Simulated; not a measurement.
The numbers below are computed, except where a source is named.
Kinetic energies: the exact non-interacting value of the Kohn-Sham orbitals and orbital-free approximations, in hartree. Species: Rf2+ [Rn] 5f14 7s2; Ag [Kr] 4d10 5s1; Ca [Ar] 4s2. Level of theory: non-relativistic Kohn-Sham, LDA (Slater exchange, Perdew-Wang correlation), spin-polarised, spherical densities, point nucleus (a radial shooting solver on a logarithmic mesh with Libxc functionals). Every spin shell is full or empty, so the densities are truly spherical. Functionals are evaluated on that one density, not self-consistently.

[
 {"functional": "exact", "Rf2+": "34320.8", "Ag": "5191.82", "Ca": "674.655"},
 {"functional": "Thomas-Fermi", "Rf2+": "32869", "Ag": "4912.0", "Ca": "627.72"},
 {"functional": "von Weizsacker", "Rf2+": "11113", "Ag": "2199.2", "Ca": "381.45"},
 {"functional": "TF + vW", "Rf2+": "43982", "Ag": "7111.2", "Ca": "1009.2"},
 {"functional": "TF + vW/9", "Rf2+": "34104", "Ag": "5156.3", "Ca": "670.10"},
 {"functional": "LC94", "Rf2+": "34334", "Ag": "5195.3", "Ca": "675.06"},
 {"functional": "APBEK", "Rf2+": "34339", "Ag": "5198.2", "Ca": "675.86"},
 {"functional": "revAPBEK", "Rf2+": "34380", "Ag": "5207.8", "Ca": "677.96"},
 {"functional": "Perdew 92", "Rf2+": "34106", "Ag": "5156.8", "Ca": "670.18"},
 {"functional": "Pearson", "Rf2+": "34061", "Ag": "5143.1", "Ca": "665.07"},
 {"functional": "LKT", "Rf2+": "39268", "Ag": "6210.0", "Ca": "862.28"},
 {"functional": "Ernzerhof", "Rf2+": "34166", "Ag": "5171.3", "Ca": "673.58"}
]

Time and hardware: 3 timed runs behind this needed 0.1 to 0.26 s of wall time each, on one thread (processor not recorded).
